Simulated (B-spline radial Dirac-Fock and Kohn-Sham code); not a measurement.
Scattering functions of Am⁸⁸⁺

System: americium as Am⁸⁸⁺ in the configuration [He] 2s2 2p3.

Input of the calculation (task.json; shells as n, l, electrons):

```json
{"items": [{
  "Z": 95,
  "q": 88,
  "cfg": [[1, 0, 2], [2, 0, 2], [2, 1, 3]],
  "A": 243,
  "rrms": 5.9048,
  "do": ["scatter"],
  "s": [0.0, 0.05, 0.1, 0.15, 0.2, 0.25, 0.3, 0.35, 0.4, 0.45, 0.5, 0.6, 0.7, 0.8, 0.9, 1.0, 1.1, 1.2, 1.4, 1.6, 1.8, 2.0, 2.5, 3.0, 3.5, 4.0, 5.0, 6.0],
  "pz": [0, 0.1, 0.2, 0.3, 0.4, 0.5, 0.6, 0.8, 1.0, 1.2, 1.4, 1.6, 1.8, 2.0, 2.5, 3.0, 4.0, 5.0, 7.0, 10.0, 15.0, 20.0, 30.0, 40.0, 60.0, 100.0],
  "hv_scatter": [5000, 10000, 17479.3, 20000, 100000, 200000, 500000, 1000000]
}]}
```

Launch: `python xray_run.py task.json out`

Method: relativistic Hartree-Fock (Dirac-Fock) wave functions, averaged over the configuration. Computed with an atomic code on a B-spline grid. f₀ is the Fourier transform of the spherical electron density, S the Waller-Hartree incoherent function, and s = sin θ/λ.

| s (Å⁻¹) | f₀ | S |
| --- | --- | --- |
| 0 | 7.000 | 0.000 |
| 0.05 | 7.000 | 0.000 |
| 0.1 | 6.999 | 0.002 |
| 0.15 | 6.997 | 0.004 |
| 0.2 | 6.995 | 0.006 |
| 0.25 | 6.993 | 0.010 |
| 0.3 | 6.989 | 0.014 |
| 0.35 | 6.986 | 0.020 |
| 0.4 | 6.981 | 0.026 |
| 0.45 | 6.976 | 0.033 |
| 0.5 | 6.971 | 0.040 |
| 0.6 | 6.958 | 0.058 |
| 0.7 | 6.943 | 0.078 |
| 0.8 | 6.925 | 0.102 |
| 0.9 | 6.906 | 0.129 |
| 1 | 6.884 | 0.158 |
| 1.1 | 6.860 | 0.191 |
| 1.2 | 6.834 | 0.226 |
| 1.4 | 6.775 | 0.305 |
| 1.6 | 6.709 | 0.394 |
| 1.8 | 6.634 | 0.493 |
| 2 | 6.553 | 0.601 |
| 2.5 | 6.320 | 0.903 |
| 3 | 6.053 | 1.241 |
| 3.5 | 5.760 | 1.602 |
| 4 | 5.449 | 1.973 |
| 5 | 4.806 | 2.700 |
| 6 | 4.179 | 3.356 |

f₀ starts at the number of electrons, 7. The sum of ⟨r²⟩ over the electrons is 0.01595 bohr².
